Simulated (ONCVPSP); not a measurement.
How hard is this calcium (Ca) ONCV potential?

calcium (Ca), optimised norm-conserving Vanderbilt (ONCV), made with ONCVPSP 4.0.1 (PBEsol, scalar-relativistic). Core [Ne], reference 3s2 3p6 4s1 (charge +1). Waves: 3s+4s: rc 1.70 bohr, ncon 5, nbas 8, qcut 7.9 1/bohr, 3 projectors, debl 2 Ha; 3p: rc 1.60 bohr, ncon 4, nbas 7, qcut 7 1/bohr, 1 projector; d scattering state at 0.04 Ha: rc 1.60 bohr, ncon 4, nbas 7, qcut 7 1/bohr, 2 projectors, debl 0.7 Ha; f scattering state at 0.03 Ha: rc 1.50 bohr, ncon 4, nbas 8, qcut 7.9 1/bohr, 2 projectors, debl 0.6 Ha. Local part: polynomial inside 1.10 bohr (lpopt 5, dvloc0 0 Ha). Core correction: Teter function, fcfact 6, rcfact 1.

In the d channel the program set the typed energies aside and used 0.050, 0.750 Ha.

Question: For each optimised wave give the share of its norm inside rc, the residual kinetic energy above qcut (Ha) and the cutoffs (Ha) for errors of 10, 1, 0.1 and 0.01 mHa per electron.

Answer:

```
         wave  norm inside rc  residual KE  10 mHa  1 mHa  0.1 mHa  0.01 mHa
           3s           0.893      5.4e-06    16.7   22.2     26.3      30.3
           4s           0.047      1.7e-06    11.0   18.6     24.1      28.2
s projector 3           0.101      1.1e-05    16.2   22.8     27.4      31.4
           3p           0.773      6.0e-07    10.9   14.6     17.6      20.1
d projector 1           0.125      6.0e-04    17.5   23.1     57.2      70.7
d projector 2           0.196      2.7e-03    21.4   27.1     47.7      71.5
f projector 1           0.000      3.1e-08     0.8    2.0      6.1      13.5
f projector 2           0.011      1.5e-06     4.5   10.8     19.0      26.2
```

The occupied waves need 22 Ha and 26 Ha for 1 and 0.1 mHa. Rows with under 1 % of the norm inside rc give no meaningful cutoff. 1 of 4 tests not solved or not reliable.

Cost: the ONCVPSP run behind this took 3.4 s of wall time on one thread (processor not recorded).
